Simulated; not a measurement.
Species: neutral roentgenium. Configuration: [Rn] 5f14 6d10 7s1 (a chosen configuration; the ground configuration is not known).

All-electron calculation, scalar-relativistic Kohn-Sham, r2SCAN, spin-polarised, spherical densities, finite nucleus; open shells are filled with parallel spins first (spin-orbit coupling, left out, can overturn this in heavy ions); meta-GGA in the generalised Kohn-Sham scheme; Fermi nuclear charge, rms radius 6.05 fm (estimated from 0.836 A^(1/3) + 0.57 fm); hard spherical wall at 3.5 bohr. Program: a radial shooting solver on a logarithmic mesh with Libxc functionals.

Energy parts (hartree):
total: -45786.2114
kinetic: 60124.7852
electron-nucleus: -121656.9518
Hartree: 16417.1111
exchange-correlation: -671.1558

Orbitals (lengths in bohr, moments of r in powers of bohr; <r^-3> diverges for s and p1/2):
orbital	occ.	eigenvalue (hartree)	<r^-3>	<r^4>
1s up	1	-6896.240	-	6.598e-08
1s down	1	-6896.239	-	6.598e-08
2s up	1	-1398.662	-	8.077e-06
2s down	1	-1398.662	-	8.077e-06
2p up	3	-1057.599	111200	9.651e-06
2p down	3	-1057.599	111200	9.651e-06
3s up	1	-374.0854	-	0.0002871
3s down	1	-374.0848	-	0.0002871
3p up	3	-282.7789	29210	0.0004213
3p down	3	-282.7783	29210	0.0004213
3d up	5	-226.0841	2590	0.0003402
3d down	5	-226.0836	2590	0.0003402
4s up	1	-106.1119	-	0.005365
4s down	1	-106.1107	-	0.005365
4p up	3	-76.50695	8457	0.008625
4p down	3	-76.50562	8457	0.008625
4d up	5	-54.83677	707.1	0.01054
4d down	5	-54.83537	707.1	0.01054
4f up	7	-34.59089	165.4	0.009682
4f down	7	-34.58967	165.4	0.009682
5s up	1	-26.79497	-	0.07948
5s down	1	-26.79375	-	0.07947
5p up	3	-17.05395	2362	0.1435
5p down	3	-17.05247	2362	0.1435
5d up	5	-9.19426	174.7	0.2487
5d down	5	-9.19176	174.7	0.2487
6s up	1	-4.31642	-	1.487
6s down	1	-4.31493	-	1.483
5f up	7	-1.97363	29.18	0.6746
5f down	7	-1.97073	29.19	0.6726
6p up	3	-1.76931	439.2	4.065
6p down	3	-1.76603	441.7	3.967
7s up	1	0.06844	-	24.79
6d up	5	0.07500	18.28	13.54
6d down	5	0.09873	18.88	13.13
7s down	0	0.12283	-	24.64
7p up	0	0.78235	150.4	33.11
7p down	0	0.82888	145.7	33.50
6f up	0	1.35290	2.277	29.89
6f down	0	1.38166	2.273	30.15
7d up	0	1.83246	20.50	35.31
7d down	0	1.83800	19.58	36.34

The highest occupied level is 6d down at 2.687 eV. The electron density at the nucleus is 3.695e+07 e/bohr^3 (large components only).

The run behind this took 0.48 s of wall time on one thread (processor not recorded).
